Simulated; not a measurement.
The numbers below are computed, except where a source is named.
All-electron atom: O I in [He] 2s2 2p4 (the NIST ground configuration). Code: a radial shooting solver on a logarithmic mesh with Libxc functionals. Model: scalar-relativistic Kohn-Sham, PBE, spin-polarised, spherical densities, finite nucleus; open shells are filled with parallel spins first; Fermi nuclear charge, rms radius 2.6991 fm.

Unscreened Slater integrals over Kohn-Sham orbitals (cm^-1). They are taken over the spin-up orbitals.

integral,value
"F0(2p,2p)",166860
"F2(2p,2p)",73779
"F0(2p,2s)",171430
"G1(2p,2s)",103670
"F0(2p,1s)",244160
"G1(2p,1s)",24975
"F0(2s,2s)",177280
"F0(2s,1s)",252800
"G0(2s,1s)",18218
"F0(1s,1s)",1036200

Derived for the open shells (J is the average intra-shell exchange parameter used in DFT+U). 2p: J = F2/5 = 14760 cm^-1; in LS coupling 1D lies 6 F2/25 = 17710 cm^-1 above 3P.

Timing: the calculation behind this took 0.12 s of wall time on one thread (processor not recorded).
